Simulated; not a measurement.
Values are calculated unless marked as measured or tabulated.
Valence configurations of Fl I (all share [Rn]). Level of theory: non-relativistic Kohn-Sham, PBE, spin-polarised, spherical densities, point nucleus; open shells are filled with parallel spins first (spin-orbit coupling, left out, can overturn this in heavy ions); relativity is left out, which matters for an element this heavy (a radial shooting solver on a logarithmic mesh with Libxc functionals). Energies are relative to 5f14 6d10 7s2 7p2; eigenvalues in eV for spin up.

\begin{tabular}{lrrrrrr}
valence & E (eV) & moment (Bohr magnetons) & e(5f) & e(6d) & e(7p) & e(7s) \\ \hline
5f14 6d10 7s2 7p2 & 0.000 & 2 & -126.03 & -22.861 & -3.979 & -8.904 \\
5f14 6d10 7s1.5 7p2.5 & 1.851 & 3 & -126.47 & -23.323 & -4.340 & -9.361 \\
5f14 6d10 7s1 7p3 & 3.500 & 4 & -126.86 & -23.742 & -4.652 & -9.772 \\
5f14 6d10 7p4 & 10.199 & 2 & -128.19 & -24.889 & -4.894 & - \\
5f14 6d8 7s2 7p4 & 43.708 & 4 & -136.50 & -31.100 & -5.848 & -11.899 \\
5f13.5 6d10 7s2 7p2.5 & 62.425 & 3 & -132.71 & -25.489 & -4.538 & -9.778 \\
5f13.5 6d10 7s1.5 7p3 & 64.302 & 4 & -133.11 & -25.917 & -4.874 & -10.204 \\
5f13.5 6d9.5 7s2 7p3 & 73.062 & 4 & -135.29 & -27.538 & -5.071 & -10.594 \\
5f13 6d10 7s2 7p3 & 127.68 & 4 & -139.42 & -28.122 & -5.080 & -10.624 \\
5f13 6d10 7s1 7p4 & 133.32 & 4 & -140.48 & -29.150 & -5.537 & -11.262 \\
\end{tabular}

A standard periodic table (an extrapolation for this element) lists [Rn] 5f14 6d10 7s2 7p2 as the ground configuration; this level of theory agrees among the configurations tried. The energies are those of spherical high-spin densities, not of single terms. Relativity is left out, which favours d and f over s occupation in heavy atoms.

Cost: 10 timed runs behind this took 0.27 to 0.3 s of wall time each (median 0.29 s), on one thread (processor not recorded).
